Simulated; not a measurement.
HfCp2(CN)2 (C₁₂H₁₀HfN₂), 25 atoms. Hardware: 2 threads of AMD EPYC 7R13 on a shared host and a share (18 GiB) of an NVIDIA H100 80GB HBM3.

In the def2 sets Hf takes a core potential; there is no spin–orbit coupling. Single mean-field runs in def2-TZVP are fitted with def2-universal-jkfit.

Task: How many basis functions does each of these runs have, and roughly what does it cost? BLYP-D4/def2-TZVP, charge 0 singlet, energy and forces, from earlier orbitals; r2SCAN-D4/def2-TZVP, charge 0 triplet at the geometry of the charge 0 singlet, energy, from earlier orbitals; PBE-D4/def2-TZVP, charge 0 triplet at the geometry of the charge 0 singlet, energy, from earlier orbitals; PBE0-D4/def2-TZVP, charge 0 triplet at the geometry of the charge 0 singlet, energy; LC-ωPBE (ω = 0.20 bohr⁻¹)/def2-SVP, charge 1 doublet at the geometry of the charge 0 singlet, energy, from earlier orbitals; LC-ωPBE (ω = 0.30 bohr⁻¹)/def2-SVP, charge 0 singlet, energy, from earlier orbitals; BLYP-D4/def2-TZVP, charge 1 doublet at the geometry of the charge 0 singlet, energy, from earlier orbitals; PBE0-D4/def2-TZVP, charge 1 doublet at the geometry of the charge 0 singlet, energy; PBE-D4/def2-SVP, charge -1 doublet, relaxation, 20 steps; LC-ωPBE (ω = 0.15 bohr⁻¹)/def2-SVP, charge 0 singlet, energy, from earlier orbitals; PBE0-D4/def2-TZVP, charge 0 singlet, energy, from earlier orbitals; PBE-D4/def2-SVP, charge 0 singlet, relaxation, 6 steps.

Result: Other jobs shared the machine, so times can vary by a factor of up to 3. A dash marks memory too small to be measured apart from the calling script's.

```
                                                                                                                        run  functions  fitting or Cholesky vectors  wall time  peak host memory (GiB)
                                                         PBE0-D4/def2-TZVP, charge 0 singlet, energy, from earlier orbitals        534                         1461      2.6 s                    0.96
                                        LC-ωPBE (ω = 0.15 bohr⁻¹)/def2-SVP, charge 0 singlet, energy, from earlier orbitals        278                         3134      2.8 s                       –
                                        LC-ωPBE (ω = 0.30 bohr⁻¹)/def2-SVP, charge 0 singlet, energy, from earlier orbitals        278                         3134      3.2 s                       –
                                              BLYP-D4/def2-TZVP, charge 0 singlet, energy and forces, from earlier orbitals        534                         1461      3.7 s                       1
                  PBE-D4/def2-TZVP, charge 0 triplet at the geometry of the charge 0 singlet, energy, from earlier orbitals        534                         1461      4.6 s                     1.1
                 BLYP-D4/def2-TZVP, charge 1 doublet at the geometry of the charge 0 singlet, energy, from earlier orbitals        534                         1461        6 s                     1.1
                                        PBE0-D4/def2-TZVP, charge 0 triplet at the geometry of the charge 0 singlet, energy        534                         1461        6 s                     1.2
                                        PBE0-D4/def2-TZVP, charge 1 doublet at the geometry of the charge 0 singlet, energy        534                         1461        6 s                     1.2
               r2SCAN-D4/def2-TZVP, charge 0 triplet at the geometry of the charge 0 singlet, energy, from earlier orbitals        534                         1461        7 s                     1.3
LC-ωPBE (ω = 0.20 bohr⁻¹)/def2-SVP, charge 1 doublet at the geometry of the charge 0 singlet, energy, from earlier orbitals        278                         3134      7.5 s                       1
                                                                     PBE-D4/def2-SVP, charge 0 singlet, relaxation, 6 steps        278                         3134       13 s                       –
                                                                   PBE-D4/def2-SVP, charge -1 doublet, relaxation, 20 steps        278                         3134       54 s                       –
```
